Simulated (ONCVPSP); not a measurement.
**Before and after: ONCV potential for neptunium (Np)**

Np (Z = 93), optimised norm-conserving Vanderbilt (ONCV), made with ONCVPSP 4.0.1 (LDA (Perdew-Wang 92), scalar-relativistic). Core [Rn], reference 5f4 6d1 7s2. Waves: 7s: rc 3.55 bohr, ncon 3, nbas 8, qcut 1.9 1/bohr, 3 projectors, debl 2.1 Ha; p scattering state at 0.23 Ha: rc 3.85 bohr, ncon 3, nbas 7, qcut 1.7 1/bohr, 1 projector; 6d: rc 2.80 bohr, ncon 4, nbas 9, qcut 2.9 1/bohr, 2 projectors, debl 1.9 Ha; 5f: rc 1.50 bohr, ncon 4, nbas 9, qcut 9.8 1/bohr, 2 projectors, debl 2.4 Ha. Local part: polynomial inside 1.35 bohr (lpopt 5, dvloc0 0 Ha). Core correction: none.

In the p channel the program set the typed energies aside and used 0.050 Ha.

Change: s: debl 0.15. In the s channel the program set the typed energies aside and used -0.164, 0.250, 0.400 Ha. In the p channel the program set the typed energies aside and used 0.050 Ha.

Cutoffs: the cutoffs (Ha) at which the residual kinetic energy of the hardest occupied pseudo-wave falls to 1 and 0.1 mHa per electron; they do not see the model core or the augmentation charge, which bear on the density cutoff. Errors are all-electron minus pseudo energies relative to the spin-unpolarised reference configuration.

Question: What does the change do?

Answer: The potential gets neither clearly harder nor softer (42 Ha and 48 Ha → 42 Ha and 48 Ha); both files keep a bound ghost (p, s); the lowest positive-energy flag moves from s at 78.9 eV to s at 3.6 eV; the errors of the 3 common tests hardly move.

```csv
quantity,base,changed
"cutoff, loose",42 Ha,42 Ha
"cutoff, tight",48 Ha,48 Ha
bound ghosts,"s, p","s, p"
GHOST(+) flags under 300 eV,"s at 78.9 eV, d at 132.7 eV","s at 3.6 eV, d at 132.7 eV"
tests with a reliable result,3 of 4,3 of 4
"error for 5f4 6d1 7s1, meV [ΔE 7.04 eV]",+7.7,+8.1
"error for 5f4 6d1 7s0, meV [ΔE 19.59 eV]",+79,+80
"error for 5f5 6d1 7s0, meV [ΔE 7.60 eV]",-329,-329
s: phases at 3.61 bohr within 0.05 rad from the reference energy up to (Ha; the scan ends near 5),n/a,n/a
p: phases at 3.90 bohr within 0.05 rad from the reference energy up to (Ha; the scan ends near 5),1.4,1.4
d: phases at 2.84 bohr within 0.05 rad from the reference energy up to (Ha; the scan ends near 5),4.5,4.5
f: phases at 1.53 bohr within 0.05 rad from the reference energy up to (Ha; the scan ends near 5),to the end of the scan,to the end of the scan
```

 A true bound ghost makes a file unfit for plane-wave use even where its test errors are small: the radial tests pick states by their node count and pass the ghost by.

The phases are scanned on a grid, which can step over a narrow ghost, so a range of agreement may be shorter than given.

Of two timed runs behind this, the shorter needed 8 s of wall time and the longer 9.4 s, on one thread (processor not recorded).
